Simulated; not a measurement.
The gradient vanishes at this geometry of [HO3S]+.

```xyz
5

O     -0.9435     1.1049    -0.5160
S     -0.4775    -0.1129     0.0304
O     -1.1465    -1.2590     0.5019
O      1.0316    -0.2611     0.1533
H      1.5359     0.5280    -0.1696
```
Charge +1, spin multiplicity 1.

Question: A frequency calculation with frozen-core MP2/def2-TZVP, restricted as run follows. What does it show?

Answer: Minimum. Harmonic wavenumbers (cm⁻¹): 444, 452, 479, 531, 950, 1104, 1277, 1562, 3529.
